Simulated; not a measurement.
Results of a calculation; reference values are marked as such.
Species: Mc. Configuration: [Rn] 5f14 6d9 7s2 7p4 (a chosen configuration; the ground configuration is not known). Code: a radial shooting solver on a logarithmic mesh with Libxc functionals. Model: scalar-relativistic Kohn-Sham, PBE, spin-polarised, spherical densities, finite nucleus; open shells are filled with parallel spins first (spin-orbit coupling, left out, can overturn this in heavy ions); Fermi nuclear charge, rms radius 6.1 fm (estimated from 0.836 A^(1/3) + 0.57 fm).

Local quantities along the radius. ELF = 1/(1 + alpha^2) is the electron localisation function; alpha = (tau - tau_W)/tau_unif compares the Pauli kinetic energy density with that of the uniform gas (summed over spins); 4 pi r^2 rho is in e/bohr; s = |grad rho|/(2 (3 pi^2)^(1/3) rho^(4/3)) is the reduced gradient; -r V(r) is the screened charge that the Kohn-Sham potential of spin up presents (atomic units). tau is taken from the large components.

r (bohr)    ELF    alpha  4 pi r^2 rho       s  -r V(r)
0.001141  1.000  0.01995         90.52  0.9214    113.9
0.001338  0.999  0.02364         103.3  0.8749    113.7
0.001571  0.999  0.02844         116.7  0.8365    113.5
0.001843  0.999  0.03481         130.6  0.8062    113.2
0.002163  0.998  0.04344         144.4  0.7837    112.9
0.002538  0.997  0.05541         157.4  0.7689    112.6
0.002979  0.995  0.07247         168.9  0.7618    112.2
0.003496  0.991  0.09744         178.0  0.7622    111.7
0.004102  0.982   0.1350         183.9  0.7696    111.2
0.004814  0.964   0.1929         185.8  0.7827    110.5
0.005649  0.925   0.2839         183.5  0.7985    109.8
0.00663   0.846   0.4267         177.2  0.8106    109.0
0.00778   0.708   0.6427         168.4  0.8071    108.1
0.00913   0.533   0.9357         159.3  0.7700    107.0
0.01071   0.393    1.243         153.2  0.6821    105.8
0.01257   0.334    1.413         153.5  0.5477    104.5
0.01475   0.363    1.326         162.8  0.4079    103.0
0.01731   0.470    1.061         181.5  0.3146    101.3
0.02032   0.612   0.7970         206.0  0.2870    99.40
0.02384   0.718   0.6273         229.3  0.3116    97.28
0.02798   0.758   0.5654         242.7  0.3666    94.92
0.03284   0.725   0.6165         240.1  0.4319    92.29
0.03853   0.603   0.8109         222.7  0.4793    89.40
0.04522   0.433    1.145         201.5  0.4597    86.23
0.05307   0.347    1.371         191.9  0.3435    82.78
0.06227   0.416    1.185         203.3  0.2188    79.08
0.07308   0.580   0.8509         228.0  0.1960    75.13
0.08576   0.686   0.6759         243.5  0.2622    70.90
0.1006    0.662   0.7145         231.0  0.3593    66.43
0.1181    0.497    1.007         196.7  0.4146    61.75
0.1386    0.347    1.372         169.8  0.3272    56.90
0.1626    0.415    1.188         171.9  0.1806    52.02
0.1909    0.612   0.7964         188.8  0.1820    47.12
0.224     0.700   0.6540         185.1  0.2979    42.25
0.2628    0.618   0.7855         147.7  0.4457    37.52
0.3084    0.384    1.266         102.5  0.5038    32.94
0.362     0.304    1.513         80.41  0.3182    28.57
0.4248    0.503   0.9938         80.94  0.1922    24.51
0.4985    0.645   0.7418         81.45  0.2650    20.62
0.585     0.609   0.8016         69.61  0.3822    17.03
0.6865    0.497    1.006         51.96  0.4596    13.85
0.8056    0.439    1.131         37.84  0.4639    11.15
0.9453    0.482    1.036         28.79  0.4512    8.890
1.109     0.542   0.9201         22.08  0.4874    7.006
1.302     0.536   0.9311         16.18  0.5616    5.444
1.528     0.485    1.031         11.24  0.6394    4.183
1.793     0.446    1.114         7.606  0.7025    3.200
2.104     0.451    1.103         5.131  0.7568    2.458
2.469     0.492    1.016         3.461  0.8254    1.908
2.897     0.538   0.9267         2.289  0.9428    1.500
3.4       0.551   0.9020         1.431   1.154    1.186
3.99      0.504   0.9925        0.8096   1.515   0.9221
4.682     0.381    1.276        0.3990   2.107   0.7035
5.495     0.211    1.931        0.1672   3.090   0.5647
6.448     0.077    3.450       0.05793   4.850   0.4800
7.567     0.018    7.372       0.01594   8.274   0.3743
8.88      0.003    19.14      0.003337   15.42   0.2460
10.42     0.000    61.00     0.0005140   31.60   0.1381

On this mesh the ELF has minima near r = 0.013, 0.053, 0.14, 0.36, 0.81, 1.8 bohr, which separate the shells, and maxima near 0.028 (0.76), 0.086 (0.69), 0.22 (0.70), 0.50 (0.65), 1.1 (0.54), 3.4 (0.55).

Self-consistent cycle (total energy in hartree, residual of the potential): 1: -50429.57560, 2e+01; 2: -50431.63832, 1e+01; 3: -50427.02679, 2e+00; 4: -50425.88327, 2e-01; 5: -50425.86733, 2e-02; 6: -50425.87658, 2e-03; 7: -50425.87706, 4e-04; 8: -50425.87716, 2e-04; 9: -50425.87715, 8e-05; 10: -50425.87715, 2e-05; 11: -50425.87715, 6e-07; 12: -50425.87715, 3e-08; 13: -50425.87715, 1e-08.

The run behind this took 0.42 s of wall time on one thread (processor not recorded).
